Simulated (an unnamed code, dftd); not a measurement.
Species: SiCl₂, charge 0, triplet. SiCl2 (SMILES Cl[Si]Cl, triplet).
B3LYP-D3(BJ)/def2-TZVP minimum from the unnamed code:
```
Si
Cl 1 2.0628
Cl 1 2.0628 2 118.36
```
Charge 0, spin multiplicity 3.

Quantity: enthalpy of formation at 298 K (by atomisation, with harmonic B3LYP-D3(BJ) thermal terms and the atoms' measured values of the G2/97 table; no spin-orbit terms), in kJ/mol. UHF or UKS for unpaired electrons; spin-orbit terms are left out. Cores are frozen in correlated methods. Rows without X2C or -DK are non-relativistic. CBS(X,Y): correlation extrapolated as X^-3, Hartree-Fock from the larger set (Q,5: extrapolated as (X+1)exp(-9√X)). A bracket is a step between two methods taken in the basis named. The functionals are non-relativistic, so their misses hold any scalar relativity. 'core' is core correlation in cc-pwCVTZ (1s frozen past Ne), 'X2C' scalar relativity in cc-pVTZ-DK, both at CCSD(T). The spin of Cl2Si (Cl[Si]Cl, triplet) was assumed, and the state is the lowest solution found for it.

```tsv
level	program	enthalpy of formation at 298 K (kJ/mol)	difference against the last row
HF/cc-pV(Q+d)Z	unnamed code	227.7	181.7
B3LYP-D3(BJ)/def2-TZVPD	unnamed code + dftd3	59.4	13.4
MP2/CBS(cc-pV(T+d)Z,cc-pV(Q+d)Z)	unnamed code	2.6	-43.4
CCSD(T)/CBS(cc-pV(T+d)Z,cc-pV(Q+d)Z)	unnamed code	45.0	-1.0
CCSDT(Q)/cc-pV(D+d)Z	unnamed code	153.0	107.0
CCSD(T)/CBS(cc-pV(Q+d)Z,cc-pV(5+d)Z) + [CCSDT(Q) - CCSD(T)]/cc-pV(D+d)Z + core + X2C	unnamed code	46.0	0.0
```
